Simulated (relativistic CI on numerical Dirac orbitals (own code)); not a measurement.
## Level scheme of Lr¹³⁺

These numbers are calculated, not measured: Dirac-Coulomb-Breit CI, separate exchange-only KLI orbitals for each configuration, model QED, unscaled Slater integrals (own radial code, finite nucleus).

Configuration list (outside the closed core [Xe] 4f14 5d10): 5f4 6s2 6p6, 5f5 6s2 6p5, 5f5 6s 6p6, 5f3 6s2 6p6 6d, 5f3 6s2 6p6 5g, 5f3 6s2 6p6 7s, 5f2 6s2 6p6 6d 7s. Levels of other configurations are missing.

```
No.  Configuration  Term  J  E (eV)   %  Next component (%)  Lifetime (s)
  1   5f5(4G°) 6p5    5G  3  0.0000  20               19 7H              
  2   5f5(4G°) 6p5    5G  2  0.2796  25               24 7H      1.39e+00
  3   5f5(6H°) 6p5    7H  4  1.3040  27               18 5H      1.43e-02
  4   5f5(6H°) 6p5    7G  1  1.3560  47               34 5F      3.21e-02
  5    5f5 6s2 6p5    7G  4  2.2276  15               15 3H      1.51e-02
  6   5f5(6H°) 6p5    7G  3  2.4813  15               14 7H      7.37e-03
  7   5f5(6H°) 6p5    7H  5  2.5955  42               18 7I      1.05e-02
  8   5f5(6F°) 6p5    7D  2  2.6983  39               17 5D      9.10e-03
  9   5f5(6F°) 6p5    7D  1  2.9448  62               14 5P      4.96e-02
 10   5f5(6H°) 6p5    5H  3  3.1355  26               19 7G      1.91e-03
 11   5f5(6H°) 6p5    7G  2  3.4188  32               20 5G      2.33e-03
 12   5f5(6H°) 6p5    7H  6  3.5294  41               19 7I      2.67e-02
 13   5f5(6F°) 6p5    7G  5  3.8264  25               15 5H      8.04e-03
 14   5f5(6F°) 6p5    7F  4  4.0408  22               15 7D      4.80e-03
 15   5f5(4F°) 6p5    3D  1  4.1087  28               22 5F      4.21e-03
 16   5f5(6H°) 6p5    7H  7  4.2372  31               17 5I      8.04e-02
 17   5f5(4F°) 6p5    5D  0  4.3118  63               26 7F      6.27e-03
 18    5f5 6s2 6p5    5G  3  4.5187  20               18 3G      2.47e-03
 19   5f5(4F°) 6p5    5D  1  4.6078  31               22 5F      7.57e-03
 20   5f5(6H°) 6p5    7G  2  4.6159  28               13 5D      2.02e-03
 21   5f5(4I°) 6p5    5I  8  4.6411  20               15 7H      8.20e-01
 22   5f5(6H°) 6p5    5I  4  4.6474  18               16 5H      7.90e-03
 23   5f5(6F°) 6p5    7G  6  4.7163  26               22 5H      4.34e-02
 24   5f5(4G°) 6p5    5H  7  4.7245  20               19 3I      1.35e+01
 25   5f5(6H°) 6p5    7G  4  4.9810  20               12 5H      3.43e-03
 26   5f5(6H°) 6p5    5I  5  5.2611  29               12 7F      1.29e-02
 27   5f5(2K°) 6p5    3L  9  5.2880  20               20 5K      5.23e-01
 28   5f5(6H°) 6p5    5H  3  5.3040  18               16 7D      3.05e-03
 29   5f5(4M°) 6p5    5L  6  5.5472  34               25 3K      2.97e-02
 30   5f5(6F°) 6p5    5G  2  5.6085  33               20 5F      3.83e-03
 31   5f5(6H°) 6p5    5G  3  5.6098  24               23 7G      3.27e-03
 32   5f5(4I°) 6p5    5H  5  5.6765  18               11 5I      1.94e-02
 33   5f5(6H°) 6p5    5I  6  5.9534  26               17 3K      1.37e-02
 34   5f5(6F°) 6p5    7G  7  6.0118  21               14 5H      1.74e-02
 35   5f5(6F°) 6p5    7D  2  6.1018  27               16 5F      1.20e-03
 36   5f5(6P°) 6p5    7S  3  6.2452  26               23 5P      4.06e-03
 37   5f5(4L°) 6p5    5K  5  6.3537  19               17 3I      2.65e-03
 38   5f5(6F°) 6p5    5G  4  6.3753  17               13 5F      2.62e-03
 39   5f5(6P°) 6p5    7D  5  6.4372  19               17 5G      6.11e-03
 40   5f5(6H°) 6p5    7I  8  6.4492  25               12 5M      7.28e-03
 41   5f5(6H°) 6p5    5I  4  6.4944  31               22 3H      6.27e-03
 42   5f5(4I°) 6p5    5I  6  6.5284  18               12 7G      5.46e-03
 43   5f5(4G°) 6p5    5G  3  6.6007  21               12 7G      1.25e-03
 44   5f5(6H°) 6p5    7I  7  6.6097  20               17 5L      3.76e-03
 45   5f5(4F°) 6p5    5D  1  6.6915  37               21 5F      1.18e-03
```

Energies count from the lowest computed level; lifetimes are radiative, by E1, M1, E2, M2 decay to levels of this space only. Percentages are summed over parent terms; the parents shown are those of the largest component, closed shells are left out there.

The mean weight of the leading LS term, summed over parents, in these 45 levels is 27 %, and that of the leading jj configuration (from the same eigenvectors) 62 %, so jj coupling describes them better and the LS labels are nominal.

At this charge energies of transitions that change n are usually good to better than 1 %, and those within a shell (Δn = 0) to a few per cent. Terms inside the open d or f shell come out 10 to 20 % too wide with unscaled integrals. Levels and lines within the n = 5 or 6 shells can be off by up to 10 % or somewhat more, and those that change n by about 2 %, since core polarisation is missing. The computed lowest level isn't the tabulated ground level, which NIST ASD gives as 5f4 5I4.

LS names give the leading component of a level, which can be under half, so a name can repeat, a term be missing and a line seem to break the LS rules.

Cost: the calculation behind this needed 3.3 s (wall time) on one thread (processor not recorded).
